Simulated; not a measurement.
Reactions of C6H16AlN (`C[CH](C)[Al]([NH2])[CH](C)C`).

Computed with an electronic-structure code on PBE0-D4/def2-TZVP structures; ΔE is electronic, products minus reactants. CBS: MP2 limit from def2 TZ/QZ plus the TZ coupled-cluster correction, frozen cores. This one scheme is used for every species. DFT in def2-TZVPP. Triplets are unrestricted, without spin–orbit coupling. Elements past krypton have def2 core potentials. For Hf, Sn outer-core shells are correlated without core-valence functions, which leaves a few kJ/mol of doubt a bond. One conformer a species, not always the lowest.

```json
{"reaction": "`C[CH](C)[Al]([NH2])[CH](C)C` + HCl → `C[CH](C)[Al]([Cl])[CH](C)C` + NH₃", "PBE0-D4 (kcal/mol)": "-20.7", "HF/CBS(def2) (kcal/mol)": "-21.7", "CCSD(T)/CBS(def2) (kcal/mol)": "-20.2"}
{"reaction": "`C[CH](C)[Al]([NH2])[CH](C)C` + H₂ → `C[CH](C)[AlH][NH2]` + propane", "PBE0-D4 (kcal/mol)": "-10.9", "HF/CBS(def2) (kcal/mol)": "-20.3", "CCSD(T)/CBS(def2) (kcal/mol)": "-10.5"}
{"reaction": "`C[CH](C)[Al]([NH2])[CH](C)C` → `[CH2]` (triplet) + `C[CH2][Al]([NH2])[CH](C)C`", "PBE0-D4 (kcal/mol)": "101.2", "HF/CBS(def2) (kcal/mol)": "65.0", "CCSD(T)/CBS(def2) (kcal/mol)": "102.0"}
{"reaction": "`C[CH](C)[Al]([NH2])[CH](C)C` + `NC(O)O` → `CNC(O)O` + `C[CH2][Al]([NH2])[CH](C)C`", "PBE0-D4 (kcal/mol)": "6.3", "HF/CBS(def2) (kcal/mol)": "3.8", "CCSD(T)/CBS(def2) (kcal/mol)": "6.6"}
{"reaction": "`C[CH](C)[Al]([NH2])[CH](C)C` + `CC(C)[O][Sn][OH]` → `CC(C)[O][Sn][O]C(C)C` + `C[CH](C)[AlH][NH2]`", "PBE0-D4 (kcal/mol)": "8.1", "HF/CBS(def2) (kcal/mol)": "3.3", "CCSD(T)/CBS(def2) (kcal/mol)": "7.3"}
{"reaction": "`C[CH](C)[Al]([NH2])[CH](C)C` + `N[SiH](N)O` → `CN[SiH](N)O` + `C[CH2][Al]([NH2])[CH](C)C`", "PBE0-D4 (kcal/mol)": "7.1", "HF/CBS(def2) (kcal/mol)": "5.2", "CCSD(T)/CBS(def2) (kcal/mol)": "8.1"}
{"reaction": "`C[CH](C)[Al]([NH2])[CH](C)C` + `C=CCC` → `C=C(CC)C(C)C` + `C[CH](C)[AlH][NH2]`", "PBE0-D4 (kcal/mol)": "1.1", "HF/CBS(def2) (kcal/mol)": "1.1", "CCSD(T)/CBS(def2) (kcal/mol)": "0.4"}
{"reaction": "`C[CH](C)[Al]([NH2])[CH](C)C` + `[NH2][Hf]([F])([Cl])[Cl]` → `C[CH](C)[Al]([Cl])[CH](C)C` + `[NH2][Hf]([NH2])([F])[Cl]`", "PBE0-D4 (kcal/mol)": "3.3", "HF/CBS(def2) (kcal/mol)": "4.1", "CCSD(T)/CBS(def2) (kcal/mol)": "3.2"}
{"reaction": "`C[CH](C)[Al]([NH2])[CH](C)C` + `O[SiH2]N[SiH2]F` → `CO[SiH2]N[SiH2]F` + `C[CH2][Al]([NH2])[CH](C)C`", "PBE0-D4 (kcal/mol)": "11.4", "HF/CBS(def2) (kcal/mol)": "7.0", "CCSD(T)/CBS(def2) (kcal/mol)": "12.1"}
{"reaction": "`C[CH](C)[Al]([NH2])[CH](C)C` → `C[CH](C)[AlH][NH2]` + propene", "PBE0-D4 (kcal/mol)": "29.9", "HF/CBS(def2) (kcal/mol)": "15.8", "CCSD(T)/CBS(def2) (kcal/mol)": "26.5"}
```

Largest T1 diagnostic: 0.016, for `CC(C)[O][Sn][OH]`.

Wall times of runs on species here (2 to 24 atoms): PBE0-D4/def2-TZVPP single point (22 runs), 0.05 to 31 s each on 2 to 4 threads, plus one NVIDIA H100 GPU for 8 of the runs; PBE0-D4/def2-TZVP relaxation (22 runs), 0.15 to 80 s each on 2 to 4 threads, plus one NVIDIA H100 GPU for 8 of the runs; CCSD(T)/def2-TZVPP single point (22 runs), 0.1 s to 4.5 min each on 2 to 4 threads, plus one NVIDIA H100 GPU for 8 of the runs; PBE0-D4/def2-TZVP vibrational analysis (13 runs), 0.15 s to 3.3 min each on 2 to 4 threads, plus one NVIDIA H100 GPU for one of the runs. They ran on various AMD EPYC, Arm Neoverse and Intel Xeon processors (where recorded). Some hosts and some GPUs were shared, and the program was a development build.
